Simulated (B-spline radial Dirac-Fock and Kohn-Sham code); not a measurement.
Form factor and incoherent scattering function of Pa⁶³⁺

System: protactinium as Pa⁶³⁺ in the configuration [Ar] 3d10.

These are calculated numbers from a radial B-spline solver; the model is relativistic Hartree-Fock (Dirac-Fock) wave functions, averaged over the configuration. f₀ is the Fourier transform of the spherical electron density, S the Waller-Hartree incoherent function, and s = sin θ/λ.

| s (Å⁻¹) | f₀ | S |
| --- | --- | --- |
| 0 | 28.000 | 0.000 |
| 0.05 | 27.992 | 0.007 |
| 0.1 | 27.967 | 0.028 |
| 0.15 | 27.926 | 0.062 |
| 0.2 | 27.869 | 0.110 |
| 0.25 | 27.796 | 0.171 |
| 0.3 | 27.706 | 0.246 |
| 0.35 | 27.601 | 0.334 |
| 0.4 | 27.481 | 0.434 |
| 0.45 | 27.345 | 0.547 |
| 0.5 | 27.194 | 0.673 |
| 0.6 | 26.850 | 0.958 |
| 0.7 | 26.450 | 1.287 |
| 0.8 | 25.999 | 1.656 |
| 0.9 | 25.501 | 2.062 |
| 1 | 24.959 | 2.499 |
| 1.1 | 24.378 | 2.964 |
| 1.2 | 23.764 | 3.452 |
| 1.4 | 22.452 | 4.482 |
| 1.6 | 21.063 | 5.555 |
| 1.8 | 19.635 | 6.642 |
| 2 | 18.202 | 7.721 |
| 2.5 | 14.797 | 10.270 |
| 3 | 11.894 | 12.508 |
| 3.5 | 9.630 | 14.419 |
| 4 | 7.982 | 16.043 |
| 5 | 6.053 | 18.633 |
| 6 | 5.085 | 20.581 |

f₀ starts at the number of electrons, 28, and has fallen to half at s ≈ 2.64 Å⁻¹. The sum of ⟨r²⟩ over the electrons is 0.4458 bohr².
